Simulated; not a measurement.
Reactions of BBrFH$_{2}$N (`NB(F)Br`).

Program: an electronic-structure code. Geometries: PBE0-D4/def2-TZVP. ΔE: electronic, gas phase. CCSD(T)/CBS adds triple-zeta CCSD(T) − MP2 to the extrapolated MP2 energy (def2 sets, frozen cores). This one scheme is used for every species. DFT in def2-TZVPP. Elements past krypton have def2 core potentials. For Br, Ge, Mg, W outer-core shells are correlated without core-valence functions, which leaves a few kJ/mol of doubt a bond. Scalar relativity is left out up to krypton. One conformer a species, not always the lowest.

```
                                                                     reaction  B2PLYP (eV)
`NB(F)Br` + `[NH2][W](=[O])([OH])=[S]` → `NB(N)Br` + `[O]=[W]([OH])([F])=[S]`        -0.09
          `NB(F)Br` + `C[SiH2][CH2][GeH3]` → `NB(F)[CH2][GeH3]` + `C[SiH2]Br`        -0.39
                `NB(F)Br` + `CC(C)[O][Zn][F]` → `CC(C)OB(N)F` + `[F][Zn][Br]`        -1.63
      `NB(F)Br` + `O[SiH2][SiH2][SiH2]F` → `O[SiH2]B(F)Br` + `N[SiH2][SiH2]F`         1.11
                                                 `NB(F)Br` + H₂ → `NBF` + HBr         0.49
                `NB(F)Br` + `O[CH](Cl)[GeH3]` → `FB(Cl)Br` + `N[CH](O)[GeH3]`         0.73
                        `NB(F)Br` + `CO[SiH](C)N` → `CB(N)F` + `CO[SiH](N)Br`        -0.41
      `NB(F)Br` + `[F][Al]([F])[SiH3]` → `FB([SiH3])Br` + `[NH2][Al]([F])[F]`         0.63
                    `NB(F)Br` + `[CH3][Mg][Br]` → `NB(Br)Br` + `[CH3][Mg][F]`         0.95
                                  `NB(F)Br` + `FB1CS1` → `FB(F)Br` + `NB1CS1`        -0.12
```

Question: Give the CCSD(T)/CBS values in the same order. (Best estimate.)

Answer: The calculation gave: -0.04, -0.37, -1.66, 1.09, 0.54, 0.71, -0.41, 0.59, 0.88, -0.12 eV.

Largest T1 diagnostic: 0.023, for `[O]=[W]([OH])([F])=[S]`.

Wall-clock times of runs on species here (2 to 16 atoms): PBE0-D4/def2-TZVPP single point (31 runs), 0.05 to 11 s each on 2 to 4 threads, plus one NVIDIA H100 GPU for 4 of the runs; PBE0-D4/def2-TZVP vibrational analysis (24 runs), 0.15 s to 3.2 min each on 2 to 4 threads, plus one NVIDIA H100 GPU for one of the runs. They ran on various AMD EPYC, Arm Neoverse and Intel Xeon processors (where recorded). Some hosts and some GPUs were shared, so the times are rough. The program was a development build.
